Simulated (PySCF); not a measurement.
How methods differ on the ionisation energy of Bh¹⁰⁵⁺

Bh¹⁰⁵⁺ 1s2 (1S) → Bh¹⁰⁶⁺ 1s1 (2S), as a difference of total energies. Calculation: PySCF 2.14, in an uncontracted even-tempered set (15 s from 450 bohr⁻², ratio 2.2; 7 p from 680 bohr⁻², ratio 2.4; 4 d from 2000 bohr⁻², ratio 2.4; 3 f from 3100 bohr⁻², ratio 2.4; 3 g from 4600 bohr⁻², ratio 2.4); the spin-free X2C one-electron Hamiltonian (Gaussian nucleus). Correlated levels: nothing frozen; virtual orbitals above 40 to 60 times the deepest correlated orbital energy dropped. The calculations carry no spin-orbit coupling.

| method | ionisation energy (eV) | difference from reference (eV) |
| --- | --- | --- |
| UHF | 187948.5 | +688.5 |
| LDA | 187806.6 | +546.6 |
| PBE | 188028.7 | +768.7 |
| PBE0 | 188008.8 | +748.8 |
| r2SCAN | 188006.0 | +746.0 |
| BLYP | 188044.9 | +784.9 |
| M06-L | 187993.7 | +733.7 |
| MP2 (all electrons) | 187952.3 | +692.3 |
| SCS-MP2 (all electrons) | 187953.0 | +693.0 |

Reference: 187260 ± 12 eV (theoretical estimate listed by NIST; NIST Atomic Spectra Database, ionization energies).

For this ion Breit and QED terms and the two-electron picture change, all absent here, outweigh the differences among the correlated methods.
